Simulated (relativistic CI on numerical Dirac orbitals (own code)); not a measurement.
## What each ingredient does to the levels of Ts XVI

Base calculation: Dirac-Coulomb-Breit CI, separate exchange-only KLI orbitals for each configuration, model QED (radiative potential, 1s self-energy scaled to tabulated hydrogen-like ionisation energies up to Z = 110 and extrapolated), unscaled Slater integrals.

CI space (outside the closed core [Xe] 4f14 5d10 5f14 6s2): 6p6.6d2, 6p6.6d.7s, 6p6.6d.6f, 6p6.7s2, 6p5.6d3, 6p6.5g2, 6p6.6f2, 6p6.6d.7p, 6p6.7s.7p, 6p6.6d.5g, 6p6.5g.7s, 6p6.6f.7s, 6p6.6d.6g, 6p5.6d2.6f, 6p6.7p2. Double excitations out of closed p, d and f shells are left out; levels of such configurations are missing from the list, as are those of other unlisted configurations, and high levels can miss mixing partners. These lack a partner that the ground configuration has and come out too high: 6p5.6d2.6f.

Variants: (1) QED terms removed; (2) one mean potential for all configurations. Shifts of the energy above 6p6.6d2 3F_2, in cm⁻¹, for the lowest level and the first level of each name with at least 55 % of one term (blank where a level changes its place among those of its configuration and J or its character, or is not in the variant):

```
          Level    Base   Δ(1)   Δ(2)
   6p6.6d2 3F_2       0      0      0
   6p6.6d2 3P_0   27507     -4    +33
   6p6.6d2 3F_3   65043   -113   -118
   6p6.6d2 1G_4   82105   -116   -107
   6p6.6d2 3P_1   82687   -114   -108
   6p6.6d2 3F_4  140806   -226   -221
   6p6.6d2 1S_0  182020   -232   -209
 6p6.6d.7s 3D_1  309786  -1968   -808
 6p6.6d.7s 3D_2  315416  -1964   -789
 6p6.6d.7s 3D_3  379632  -2084   -744
 6p6.6d.7s 1D_2  391484  -2074   -714
6p6.6d.7p 3F°_2  466737   -673   -984
  6p5.6d3 5D°_0  525821  +1033  -1038
   6p6.7s2 1S_0  624336  -3922   -237
```

At this charge energies of transitions that change n are usually good to better than 1 %, and those within a shell (Δn = 0) to a few per cent. Terms inside the open d or f shell come out 10 to 20 % too wide with unscaled integrals. Levels and lines within the n = 5 or 6 shells can be off by up to 10 % or somewhat more, and those that change n by about 2 %, since core polarisation is missing.

Ionisation energy from the two ground configurations alone: base 267.859 eV.

LS names give the leading component of a level, which can be under half, so a name can repeat, a term be missing and a line seem to break the LS rules.

Time and hardware: 3 timed runs behind this took 1.1 to 3 s of wall time each, on one thread of Intel Xeon Platinum 8375C (Ice Lake). The hosts were shared with other jobs, which can slow a run.
